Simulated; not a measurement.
All-electron atom: Lr XII in [Hg] 5f8 6p4 (not the ground configuration). Method: scalar-relativistic Kohn-Sham, PBE, spin-polarised, spherical densities, finite nucleus; open shells are filled with parallel spins first (spin-orbit coupling, left out, can overturn this in heavy ions); Fermi nuclear charge, rms radius 5.95 fm (estimated from 0.836 A^(1/3) + 0.57 fm); computed with a radial shooting solver on a logarithmic mesh with Libxc functionals.

Unscreened Slater integrals over Kohn-Sham orbitals (eV). They are taken over the spin-up orbitals.

integral    value
F0(6p,6p)  19.690
F2(6p,6p)  10.896
F0(6p,5f)  22.556
F2(6p,5f)  9.7570
G2(6p,5f)  4.8997
G4(6p,5f)  3.9568
F0(6p,6s)  21.038
G1(6p,6s)  13.162
F0(5f,5f)  29.414
F2(5f,5f)  15.179
F4(5f,5f)  10.164
F6(5f,5f)  7.5653
F0(5f,6s)  25.175
G3(5f,6s)  6.8367
F0(6s,6s)  22.916

Derived for the open shells (J is the average intra-shell exchange parameter used in DFT+U). 5f: F4/F2 = 0.670, F6/F2 = 0.498, J = (286 F2 + 195 F4 + 250 F6)/6435 = 1.277 eV. 6p: J = F2/5 = 2.179 eV.

Timing: the run behind this took 0.41 s on one thread (processor not recorded).
